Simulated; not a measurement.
The numbers below are computed, except where a source is named.
Rn+, 85 electrons, occupied as [Hg] 6p5. Code: a radial shooting solver on a logarithmic mesh with Libxc functionals. Model: non-relativistic Kohn-Sham, exchange-only B88, spin-unpolarised, spherical densities, point nucleus; relativity is left out, which matters for an element this heavy.

Unscreened Slater integrals over Kohn-Sham orbitals (cm^-1).

integral,value
"F0(6p,6p)",81632
"F2(6p,6p)",44361
"F0(6p,6s)",87615
"G1(6p,6s)",58888
"F0(6p,5d)",101250
"F2(6p,5d)",30303
"G1(6p,5d)",8708.9
"G3(6p,5d)",8235.1
"F0(6p,5p)",102940
"F2(6p,5p)",25774
"G0(6p,5p)",4269.6
"G2(6p,5p)",5851.3
"F0(6s,6s)",95535
"F0(6s,5d)",115620
"G2(6s,5d)",14264
"F0(6s,5p)",118090
"G1(6s,5p)",7935.2
"F0(5d,5d)",186090
"F2(5d,5d)",98536
"F4(5d,5d)",66641
"F0(5d,5p)",199540
"F2(5d,5p)",104900
"G1(5d,5p)",132250
"G3(5d,5p)",83095
"F0(5p,5p)",216860
"F2(5p,5p)",117420

Derived for the open shells (J is the average intra-shell exchange parameter used in DFT+U). 6p: J = F2/5 = 8872 cm^-1.

Cost: the calculation behind this needed 0.18 s (wall time) on one thread (processor not recorded).
